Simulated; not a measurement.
Md+, configuration [Rn] 5f11.5 6d1.5 7s1 (fractional occupations, a model configuration).

Calculated with a radial shooting solver on a logarithmic mesh with Libxc functionals: scalar-relativistic Kohn-Sham, PBE, spin-unpolarised, spherical densities, finite nucleus; Fermi nuclear charge, rms radius 5.89 fm (estimated from 0.836 A^(1/3) + 0.57 fm).

Energy parts (eV):
part                       energy
total                  -968934.15
kinetic                1190487.24
electron-nucleus      -2498678.90
Hartree                 354501.17
exchange-correlation    -15243.66

Orbitals (lengths in bohr, moments of r in powers of bohr; <r^-3> diverges for s and p1/2):
orbital,occ.,eigenvalue (eV),<r>,<1/r>,<r^-3>,<r^2>
1s,2,-146225.2,0.01181,146.7,-,0.0001988
2s,2,-28385.29,0.04950,34.66,-,0.002931
2p,6,-22712.86,0.04751,27.27,71450,0.002774
3s,2,-7384.397,0.1281,12.64,-,0.01883
3p,6,-5842.402,0.1346,10.60,17990,0.02105
3d,10,-4692.492,0.1231,9.712,1817,0.01770
4s,2,-1989.193,0.2748,5.542,-,0.08519
4p,6,-1487.467,0.3003,4.740,4968,0.1023
4d,10,-1049.231,0.3102,4.273,465.6,0.1105
4f,14,-608.9443,0.2995,3.933,107.7,0.1040
5s,2,-469.7639,0.5559,2.572,-,0.3453
5p,6,-308.2393,0.6313,2.179,1296,0.4472
5d,10,-157.2023,0.7269,1.835,102.6,0.5996
5f,11.5,-19.5918,1.028,1.293,13.13,1.282
6s,2,-74.9533,1.212,1.099,-,1.642
6p,6,-37.0201,1.535,0.8430,200.3,2.657
6d,1.5,-8.1657,2.648,0.4845,5.915,8.295
7s,1,-10.9994,3.258,0.3835,-,11.92

The highest occupied level is 6d at -8.166 eV. Summed over all electrons, <r^2> = 71.42 bohr^2, which gives a Langevin (diamagnetic) susceptibility term of -56.6 x 10^-6 cm^3/mol.

Run on one thread of a shared host, so times are rough (Arm Neoverse N1): 0.25 s of CPU time, 0.25 s wall, 15 iterations on 2398 mesh points.
